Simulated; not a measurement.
Born–Oppenheimer molecular dynamics of CH8BNO (12 atoms, charge 0, multiplicity 1). It starts at the highest image of a converged band, a first-order saddle point between two minima.

All numbers below come from RKS B3LYP/6-31G* in the program.

```
ensemble                      : NVE (velocity Verlet)
time step                     : 0.5 fs
steps asked                   : 200
starting velocities drawn for : 100 K
seed                          : 4278
```

First frame:

```xyz
12
Properties=species:S:1:pos:R:3
B 0.028 0.327 0.282
N 0.009 -0.133 1.789
H -0.705 -0.803 2.058
H 0.898 -0.404 2.200
H 1.111 0.282 -0.235
H -0.910 -0.094 -0.347
O -0.275 1.845 0.755
C -1.471 2.492 0.326
H -2.347 1.839 0.436
H -1.610 3.402 0.917
H -1.365 2.762 -0.729
H -0.301 1.200 1.744
```

Task: What does the run give?

Result: The run went to its last step.

| Item | Value |
| --- | --- |
| steps done | 200 |
| time covered | 100 fs |
| mean temperature over the second half | 335 K |
| spread of the potential energy over the second half | 3.0 meV per atom |
| mean potential energy of the second half above the start | -25.2 meV per atom |

The conserved energy stayed within 0.064 meV per atom of its start (net change 0.014 meV per atom), so the integration is sound. The kinetic energy rose, since the run started high on the potential surface and went downhill. It ends in pieces (BH4N + CH4O), so much of that is their flight and rotation, not heat. A run of 0.1 ps of so small a system gives no equilibrium averages. The orbitals stay closed-shell, which can raise the energy where a bond breaks towards radicals; this wasn't checked here.

Task: What happens to the structure?

Result: Between its relaxed ends the band would form B1–O7, N2–H12 and break O7–H12. These pairs go: B1–O7 1.62 → 3.45 Å, N2–H12 1.37 → 3.31 Å, O7–H12 1.18 → 0.98 Å. In the last frame they stand as before the step (other bonds may differ from the relaxed reactants and products). It ends as BH4N + CH4O. Pairs count as bonded within 1.25 times the sum of covalent radii (0.12 Å more for H–H). The details hang on the random start.

Task: How do temperature and energy run in time?

Result: 
```
time (fs)  T (K)  potential energy less start (eV)  conserved less start (meV/atom)
        0    100                             0.000                             0.00
        8     41                             0.077                             0.06
       16    179                            -0.102                             0.02
       24    175                            -0.096                             0.05
       32    228                            -0.166                             0.00
       40    252                            -0.196                             0.04
       48    256                            -0.201                             0.04
       56    300                            -0.258                             0.04
       64    331                            -0.298                             0.01
       72    344                            -0.314                             0.05
       80    353                            -0.327                             0.02
       88    378                            -0.359                             0.02
       96    325                            -0.291                             0.04
```

Run time: 9.2 min on 1 thread of AMD EPYC 7R43 64-Core Processor (Zen 3), on a shared host, peak memory 0.18 GiB.
